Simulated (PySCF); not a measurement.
Match each property card to its molecule.

Structures:
1. `C=C(C)C(=C)CC`
2. `C=C(CCl)C(N)=O`
3. `C[S+](C)C`

Card P (geometry GFN2-xTB):
- Rotational constants A, B, C: 6.012, 6.006, 3.840 GHz
- Static isotropic polarisability (PBE0/def2-SVPD): 52.4 au
- HOMO energy (PBE0/def2-SVPD): -14.53 eV
- Strongest line among the 8 lowest singlet transitions (TDDFT PBE0/def2-SVPD): S6/S7 at 9.91 eV (125 nm, f = 0.125 summed over these states)
- Isotropic shieldings of nuclei other than C and H, by class (GIAO PBE0/pcSseg-1): 468 (1 S) ppm

Card Q (geometry GFN2-xTB):
* Rotational constants A, B, C: 3.179, 1.478, 1.292 GHz
* Static isotropic polarisability (PBE0/def2-SVPD): 74.0 au
* Lowest triplet excitation (Tamm–Dancoff) (TDA PBE0/def2-SVPD): 3.96 eV
* Dipole moment (PBE0/def2-SVPD): 3.76 D
* 13C chemical shifts (computed TMS as zero) by class (GIAO PBE0/pcSseg-1): 170.3 (1 C), 154.8 (1 C), 124.9 (1 C), 50.0 (1 C) ppm

Card R (geometry GFN2-xTB):
* Rotational constants A, B, C: 3.692, 2.110, 1.524 GHz
* Static isotropic polarisability (PBE0/def2-SVPD): 86.9 au
* Dipole moment (PBE0/def2-SVPD): 0.06 D
* 13C chemical shifts (computed TMS as zero) by class (GIAO PBE0/pcSseg-1): 157.9 (1 C), 148.0 (1 C), 119.9 (1 C), 119.2 (1 C), 33.0 (1 C), 24.4 (1 C), 18.9 (1 C) ppm
* Lowest singlet excitation (TDDFT PBE0/def2-SVPD): 5.62 eV (221 nm, f = 0.447)

Species are written as SMILES; each is one conformer at its optimised geometry, gas phase, non-relativistic unless stated; the electronic structure was computed with PySCF and density fitting. NMR classes are plain means over equivalent atoms (diastereotopic ones count apart unless rotation or inversion swaps them), as if these changed places fast.

**Question.** Which card belongs to which structure?

**Answer.** P = 3, Q = 2, R = 1. What ties each card to its structure:
- 1 (card R), C7H12, monoisotopic mass 96.1 u, 7 heavy atoms: 7 C in 7 classes; the least shielded carbon (157.9 ppm) is a fully substituted alkene carbon; an asymmetric top with C = 1.524 GHz; polarisability 86.9 au for 54 electrons, the largest shown; dipole 0.06 D.
- 2 (card Q), C4H6ClNO, monoisotopic mass 119.0 u, 7 heavy atoms: 4 C in 4 classes; the least shielded carbon (170.3 ppm) is an amide carbonyl carbon; an asymmetric top with C = 1.292 GHz, the lowest such constant on the cards; polarisability 74.0 au for 62 electrons; dipole 3.76 D.
- 3 (card P), [C3H9S]+, monoisotopic mass 77.0 u, 4 heavy atoms: a HOMO at -14.53 eV for the only species of charge +1; an oblate symmetric top (constants that symmetry makes equal differ by optimisation noise) with C = 3.840 GHz, the highest such constant on the cards; polarisability 52.4 au for 42 electrons, the smallest shown.

Wall time of the runs with 13 to 19 atoms in the input: PBE0/pcSseg-1 NMR shielding (3 runs), 9.5 to 55 s each; TDDFT PBE0/def2-SVPD (3 runs), 14 to 51 s each. They ran on one thread of Arm Neoverse V2 or Intel Xeon at 2.7 GHz (where recorded). Each time covers all that its run computed. Some hosts were shared with other jobs, which can slow a run.
